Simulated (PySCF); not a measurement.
**Radial density of Ra(45+) (radium, charge +45)**

BLYP, [Kr] 4d7, high-spin 4F determinant. Computed with PySCF 2.14 in an uncontracted even-tempered set (18 s from 5.2 bohr⁻², ratio 2.5; 12 p from 6.7 bohr⁻², ratio 2.5; 9 d from 6.7 bohr⁻², ratio 2.5; 4 f from 32 bohr⁻², ratio 2.7; 3 g from 48 bohr⁻², ratio 2.7), with no relativity, point nucleus.

| r (bohr) | 4πr²ρ (e/bohr) | 4πr²(ρα − ρβ) |
| --- | --- | --- |
| 0.000233 | 0.3216 | 0.0000 |
| 0.000392 | 0.8846 | 0.0000 |
| 0.000659 | 2.388 | 0.0000 |
| 0.00111 | 6.242 | 0.0000 |
| 0.00186 | 15.46 | -0.0001 |
| 0.00314 | 34.99 | -0.0002 |
| 0.00527 | 68.12 | -0.0005 |
| 0.00887 | 103.9 | -0.0003 |
| 0.0149 | 112.8 | 0.0068 |
| 0.0251 | 107.7 | 0.0985 |
| 0.0422 | 151.7 | 0.8575 |
| 0.0710 | 145.8 | 3.6439 |
| 0.119 | 147.2 | 3.4983 |
| 0.201 | 81.70 | 1.3323 |
| 0.338 | 64.80 | 11.9090 |
| 0.568 | 8.098 | 1.3932 |
| 0.956 | 0.02328 | 0.0048 |

A non-relativistic calculation at this Z misses sizeable relativistic shifts. Spin-orbit coupling is strong in this species (close to jj coupling), so the high-spin LS determinant is a model state, not a physical level.
